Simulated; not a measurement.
Consider the ligand exchange at the Si–N bond: `CO[Si](C)(N)F` + H₂Se → `CO[Si](C)(F)[SeH]` + NH₃.

Gas-phase electronic energies from the program, PBE0-D4/def2-TZVP geometries. CCSD(T)/CBS adds triple-zeta CCSD(T) − MP2 to the extrapolated MP2 energy (def2 sets, frozen cores). This one scheme is used for every species. Functionals use def2-TZVPP. For Se outer-core shells are correlated without core-valence functions, which leaves a few kJ/mol of doubt a bond. Scalar relativity is left out up to krypton. Each species was taken in one conformer, which may not be the lowest.

| level | ΔE (kJ/mol) |
| --- | --- |
| PBE-D4 | -1.3 |
| MP2/CBS(def2) | -0.1 |

**Question.** What does CCSD(T)/CBS give? (An estimate is asked.)

**Answer.** The program gave: +5.3 kJ/mol. The listed levels differ from it by -6.6, -5.4 kJ/mol.

Largest T1 diagnostic among the species: 0.011.

The D4 term adds −5.9 kJ/mol with B3LYP and −3.2 kJ/mol with PBE0; it sums over pairs of atoms, weighted by their polarisabilities, and B3LYP, whose exchange is more repulsive, gets the larger term. In def2-TZVPP, CCSD(T) changes the Hartree–Fock value by −13.5 kJ/mol (the triples alone add −3.2 kJ/mol) and MP2 changes it by −18.8 kJ/mol.

B3LYP here is the variant with VWN-RPA as its local correlation; programs differ in this.

CCSD(T)/CBS has its own doubt, a few kJ/mol and more with outer-core shells, so smaller differences from it don't rank the levels.

Wall times of runs on species here (3 to 14 atoms): PBE0-D4/def2-TZVPP single point (4 runs), 0.46 to 8 s each on 2 threads, plus one NVIDIA H100 GPU for 2 of the runs; PBE0-D4/def2-TZVP relaxation (4 runs), 2.4 to 66 s each on 2 threads, plus one NVIDIA H100 GPU for 2 of the runs. The processor was AMD EPYC 7R13. The hosts and some GPUs were shared, so the times are rough. The program was a development build.
